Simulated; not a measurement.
C$_{6}$H$_{5}$CuO, charge -1, doublet (typed; the unrestricted solution is spin-contaminated), at the geometry of the source list (the multiplicity is a formal guess) (a gas-phase anion, which may not be bound at this level); B3LYP/STO-3G.

Here is a job for the program.
Input:
```yaml
crystal:
  periodic: [false, false, false]
  atoms:
    - {symbol: Cu, position_ang: [0.52210000, 0.22760000, 0.87150000]}
    - {symbol: C, position_ang: [-1.36000000, -0.37300000, 0.03070000]}
    - {symbol: C, position_ang: [-0.37400000, -1.32420000, -0.31370000]}
    - {symbol: C, position_ang: [0.61420000, -0.67010000, -1.08020000]}
    - {symbol: C, position_ang: [0.23970000, 0.68570000, -1.21030000]}
    - {symbol: C, position_ang: [-0.97990000, 0.86930000, -0.52410000]}
    - {symbol: H, position_ang: [-2.27850000, -0.57650000, 0.55420000]}
    - {symbol: H, position_ang: [-0.41180000, -2.37850000, -0.09940000]}
    - {symbol: H, position_ang: [1.46170000, -1.13940000, -1.54970000]}
    - {symbol: H, position_ang: [0.75220000, 1.42950000, -1.79600000]}
    - {symbol: H, position_ang: [-1.55940000, 1.77620000, -0.49780000]}
    - {symbol: O, position_ang: [1.97340000, 0.86150000, 3.28510000]}
    - {symbol: C, position_ang: [1.40040000, 0.61180000, 2.32980000]}
basis:
  gaussian:
    orbitals: STO-3G
hamiltonian:
  xc: b3lyp
total_charge: -1
magnetization: {spin_polarized: true, initial_magnetization: 1}
```

**Question.** Predict the main parts of the log of this run.

**Answer.** 
```
Functional definition: B3LYP
727 factors; integrals over basis functions are off by at most 8.1e-4 eV
mean field evaluation 1: about -51636.5053 eV, gradient 2.0e2 eV
mean field evaluation 2: about -51903.5094 eV, gradient 1.3e2 eV
mean field evaluation 4: about -51155.0461 eV, gradient 2.6e2 eV
mean field evaluation 8: about -52196.1778 eV, gradient 2.0e2 eV
mean field evaluation 16: about -52366.2833 eV, gradient 3.7e0 eV
mean field evaluation 32: about -52366.6027 eV, gradient 2.4e-1 eV
mean field evaluation 64: about -52366.6358 eV, gradient 8.0e-2 eV
mean field evaluation 96: about -52366.6445 eV, gradient 1.1e-3 eV
mean field evaluation 128: about -52366.5373 eV, gradient 4.1e0 eV
mean field evaluation 160: about -52367.1691 eV, gradient 1.0e-5 eV
mean field evaluation 192: about -52367.1655 eV, gradient 8.9e-3 eV
mean field evaluation 224: about -52366.5012 eV, gradient 2.6e0 eV
a density is far from that of the atoms, so the factors are made again for it
782 factors; integrals over basis functions are off by at most 3.4e-5 eV
mean field -52367.16941447 eV, -1924.4579802393 hartree, gradient 6.2e-6 eV, S^2 1.639370; 0 other end points of the search recorded, 0 dependent functions left out
reference -52367.16962822 eV, -1924.4579880946 hartree; 40, 39 occupied and 18, 19 virtual orbitals, 782 factors
Total energy: -52367.16962822 eV, -1924.4579880946 hartree
```
